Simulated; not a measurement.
Reactions of CH5GaSe (`C[Se][GaH2]`).

Isolated molecules relaxed with PBE0-D4/def2-TZVP; ΔE leaves out vibrations. CCSD(T)/CBS is the MP2 limit (def2-TZVPP, def2-QZVPP) plus CCSD(T) − MP2 in def2-TZVPP, frozen cores. This one scheme is used for every species. def2 core potentials past Kr. For As, Ga, Ge, Se, Sn outer-core shells are correlated without core-valence functions, which leaves a few kJ/mol of doubt a bond. Scalar relativity is left out up to krypton. One conformer a species, not always the lowest.

Task: Order these by ΔE at CCSD(T)/CBS, lowest first. (An estimate is asked.)
A. `C[Se][GaH2]` + `FC(F)F` → `C[Se]C(F)(F)F` + `[GaH3]`
B. `C[Se][GaH2]` + `B1CO1` → `[GaH2][CH]1BO1` + `C[SeH]`
C. `C[Se][GaH2]` + `[AsH3]` → `C[Se][AsH2]` + `[GaH3]`
D. `C[Se][GaH2]` + `[CH3][SnH]([NH2])[OH]` → `[GaH2][SeH]` + `C[O][SnH]([CH3])[NH2]`
E. `C[Se][GaH2]` + `C=C[NH][GeH3]` → `C[Se][GeH3]` + `C=C[NH][GaH2]`
F. `C[Se][GaH2]` + `Cl[Si]([SeH])([SeH])[SeH]` → `C[Se][GaH][Cl]` + `[SeH][SiH]([SeH])[SeH]`
G. `C[Se][GaH2]` + `N=C(N)O` → `C/N=C(\N)O` + `[GaH2][SeH]`

Result: F (-32.7 kJ/mol), E (-3.8 kJ/mol), G (+10.2 kJ/mol), D (+51.4 kJ/mol), C (+87.6 kJ/mol), B (+120.0 kJ/mol), A (+174.4 kJ/mol).

Largest T1 diagnostic: 0.016, for `B1CO1`.

Wall-clock times of runs on species here: PBE0-D4/def2-TZVP vibrational analysis (16 runs), 4.7 s to 2.4 min each. They ran on 2 to 4 threads of various AMD EPYC, Arm Neoverse and Intel Xeon processors (where recorded), plus one NVIDIA H100 GPU for one of the runs. Some shared hosts and GPUs; development build.
